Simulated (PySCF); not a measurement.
Isomers C$_{4}$H$_{13}$FOSi$_{3}$:

A. SMILES C=C(F)[SiH2]O[SiH2][SiH](C)C
B. `C(C)[SiH2]O/C([SiH3])=C/[SiH2]F`
C. SMILES C(/OC[SiH2]C)([SiH3])=C/[SiH2]F
D. `InChI=1S/C4H13FOSi3/c1-2-6-4(9-7)3-8-5/h3H,2,8-9H2,1,7H3/b4-3+`

Spectrum 1. 1H NMR (500 MHz, computed): δ 5.56 (m, 2H), 5.39 (m, 1H), 4.98 (t, 2H), 3.95 (s, 3H), 1.13 (m, 2H), 1.02 (m, 3H). 13C{1H} NMR (computed): δ 175.1 (C), 115.8 (CH), 8.6 (CH2), 6.8 (CH3).

Spectrum 2. 1H NMR (500 MHz, computed): δ 5.53 (m, 2H), 5.46 (m, 1H), 4.35 (q, 2H), 4.03 (q, 2H), 3.58 (t, 3H), 1.36 (t, 3H). 13C{1H} NMR (computed): δ 179.8 (C), 122.7 (CH), 70.2 (CH2), 17.8 (CH3).

Spectrum 3. 1H NMR (500 MHz, computed): δ 5.78 (m, 2H), 5.15 (m, 1H), 4.29 (m, 2H), 4.11 (s, 3H), 3.47 (t, 2H), 0.33 (t, 3H). 13C{1H} NMR (computed): δ 183.6 (C), 105.9 (CH), 55.4 (CH2), -8.6 (CH3).

Spectrum 4. 1H NMR (500 MHz, computed): δ 5.90 (m, 1H), 5.67 (d, 2H), 5.36 (m, 1H), 5.16 (m, 2H), 4.56 (m, 1H), 0.19 (d, 6H). 13C{1H} NMR (computed): δ 180.4 (C), 114.8 (CH2), -5.6 (CH3).

Level of theory: PBE0/pcSseg-1 with gauge-including orbitals, coordinates at the GFN2-xTB level, in PySCF 2.14.0 with density-fitted response routines (in vacuum, one computed conformer, non-relativistic, equivalent nuclei averaged).

δ = σ(ref) − σ, references computed at the same level: TMS for 1H, 13C. Splittings of carbon signals by F and P are missing where no couplings were computed. Where no couplings were computed, multiplicities follow the n + 1 count of equivalent neighbours, and m marks all less simple cases (inequivalent or close neighbours, rings, F or P nearby). Shifts are as computed. Against solution values, carbons near 30 ppm lie about +3 ppm off and those near 130 ppm about +5 ppm. Of 1211 compounds with measured shifts, 218 miss one by over three times the rms of a fit or turn the order of signals round; such compounds aren't used in these exercises.

Question: Match each spectrum to its structure.

Answer: 1–B, 2–D, 3–C, 4–A.

- Spectrum 1 (B): 4 13C signals; δC 175.1 is an alkene carbon bearing oxygen; δC 8.6 is an sp3 CH2 bonded to Si.
- Spectrum 2 (D): 4 13C signals; δC 179.8 is an alkene carbon bearing oxygen; δC 70.2 is an sp3 CH2 bonded to O.
- Spectrum 3 (C): 4 13C signals; δC 183.6 is an alkene carbon bearing oxygen; δC 105.9 is a β carbon of an enol-ether or enamine type C=C.
- Spectrum 4 (A): 3 13C signals; δC 114.8 is a terminal =CH2 carbon; δC -5.6 is a methyl carbon bonded to Si.

Timing: 4 timed runs behind this (PBE0/pcSseg-1 NMR shielding; inputs of 22 atoms) took 51 s to 1.7 min of wall time each, on one thread of Arm Neoverse V1 or Intel Xeon at 2.7 GHz. The hosts were shared, so the times are rough.
